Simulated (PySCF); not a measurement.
F₂GaH₃OS, neutral, multiplicity 1. Atoms are numbered in the order given.

```xyz
8

Ga     0.4260     0.1812    -0.2085
F      1.0039     1.5392     0.7370
F      1.1946    -1.3699     0.1048
O     -0.2662     0.4561    -1.8290
H     -0.1679     1.3644    -2.1323
S     -1.7066    -0.5945     0.9336
H     -2.2422    -0.8177    -0.2893
H     -1.1478    -1.8256     1.0041
```
Charge 0, spin multiplicity 1.

Geometry: PBE0-D3(BJ)/def2-SVP. The structure was generated by enumeration; whether it is a known compound was not checked. Other conformers were not sampled.

These are PySCF with PBE0/def2-TZVP values and carry that method's errors.

ESP charges are fitted to the potential on shells at 1.4 to 2.0 van der Waals radii. Atomic charges (e):

| atom | Mulliken | meta-Löwdin | ESP fit | Löwdin | IAO |
|---|---|---|---|---|---|
| Ga1 | 0.81 | 1.15 | 1.08 | -0.20 | 1.25 |
| F2 | -0.39 | -0.52 | -0.47 | -0.13 | -0.55 |
| F3 | -0.41 | -0.53 | -0.46 | -0.14 | -0.56 |
| O4 | -0.58 | -0.75 | -0.80 | … | -0.80 |
| H5 | 0.32 | 0.35 | 0.40 | … | 0.37 |
| S6 | -0.23 | 0.00 | -0.14 | 0.33 | 0.00 |
| H7 | 0.23 | 0.15 | 0.19 | … | 0.15 |
| H8 | 0.24 | 0.15 | 0.20 | … | 0.15 |

Problem. What belongs in the gaps? (The exact figures need the calculation; the answer reports its results.)

Solution. 
- O4, Löwdin: -0.22
- H5, Löwdin: 0.17
- H7, Löwdin: 0.09
- H8, Löwdin: 0.09
